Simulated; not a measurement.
Reactions of CH$_{3}$F$_{3}$GeO, SMILES `FC(F)(F)[O][GeH3]`.

Computed with an electronic-structure code on PBE0-D4/def2-TZVP structures; ΔE is electronic, products minus reactants. CCSD(T)/CBS adds triple-zeta CCSD(T) − MP2 to the extrapolated MP2 energy (def2 sets, frozen cores). This one scheme is used for every species, atoms too. DFT in def2-TZVPP. No spin–orbit coupling; open shells (•) take unrestricted orbitals. Spin–orbit coupling would lower the free atoms: a little for C, F, O; clearly for Ge. For Ge, Se outer-core shells are correlated without core-valence functions, so the limit isn't a true one: a few kJ/mol of doubt a bond, and 10 to 20 or more in all where bonds break to atoms. Scalar relativity is left out up to krypton. One conformer a species, not always the lowest.

```json
{"reaction": "`FC(F)(F)[O][GeH3]` + `C=CCS` → `C=CCSC(F)(F)F` + `[OH][GeH3]`", "CCSD(T)/CBS(def2) (kcal/mol)": "8.4"}
{"reaction": "`FC(F)(F)[O][GeH3]` → `F[C](F)F`• + `[O][GeH3]`•", "CCSD(T)/CBS(def2) (kcal/mol)": "121.7"}
{"reaction": "`FC(F)(F)[O][GeH3]` + `BC(=C)O` → `BC(=C)[O][GeH3]` + `OC(F)(F)F`", "CCSD(T)/CBS(def2) (kcal/mol)": "3.5"}
{"reaction": "`FC(F)(F)[O][GeH3]` + CH₃OH → `C[O][GeH3]` + `OC(F)(F)F`", "CCSD(T)/CBS(def2) (kcal/mol)": "?"}
{"reaction": "`FC(F)(F)[O][GeH3]` + H₂ → GeH₄ + `OC(F)(F)F`", "CCSD(T)/CBS(def2) (kcal/mol)": "3.2"}
{"reaction": "`FC(F)(F)[O][GeH3]` + `C[SeH]` → `C[Se]C(F)(F)F` + `[OH][GeH3]`", "CCSD(T)/CBS(def2) (kcal/mol)": "9.3"}
{"reaction": "`FC(F)(F)[O][GeH3]` → C• + 3 F• + Ge• + 3 H• + O•", "CCSD(T)/CBS(def2) (kcal/mol)": "763.0"}
{"reaction": "`FC(F)(F)[O][GeH3]` → `OC(F)(F)F` + `[GeH2]`", "CCSD(T)/CBS(def2) (kcal/mol)": "?"}
{"reaction": "`FC(F)(F)[O][GeH3]` + `NC1=C[SiH2]1` → `[GeH3][NH]C1=C[SiH2]1` + `OC(F)(F)F`", "CCSD(T)/CBS(def2) (kcal/mol)": "?"}
{"reaction": "`FC(F)(F)[O][GeH3]` + ethanol → `CC[O][GeH3]` + `OC(F)(F)F`", "CCSD(T)/CBS(def2) (kcal/mol)": "2.3"}
```

Fill in the missing values. (Best estimate.)

The calculation gave: `FC(F)(F)[O][GeH3]` + CH₃OH → `C[O][GeH3]` + `OC(F)(F)F`: +2.9 kcal/mol; `FC(F)(F)[O][GeH3]` → `OC(F)(F)F` + `[GeH2]`: +48.3 kcal/mol; `FC(F)(F)[O][GeH3]` + `NC1=C[SiH2]1` → `[GeH3][NH]C1=C[SiH2]1` + `OC(F)(F)F`: +5.0 kcal/mol.

Largest T1 diagnostic: 0.015, for `[O][GeH3]`•.

Wall times of runs on species here (2 to 13 atoms): PBE0-D4/def2-TZVPP single point (20 runs), 0.05 to 15 s each on 2 to 4 threads, plus one NVIDIA H100 GPU for one of the runs; PBE0-D4/def2-TZVP relaxation (20 runs), 0.15 to 92 s each on 2 to 4 threads, plus one NVIDIA H100 GPU for one of the runs; CCSD(T)/def2-TZVPP single point (20 runs), 0.1 s to 6.7 min each on 2 to 4 threads, plus one NVIDIA H100 GPU for one of the runs; PBE0-D4/def2-TZVP vibrational analysis (18 runs), 0.15 s to 6.5 min each on 2 to 4 threads. They ran on various AMD EPYC, Arm Neoverse and Intel Xeon processors (where recorded). Some hosts and some GPUs were shared, and the program was a development build.
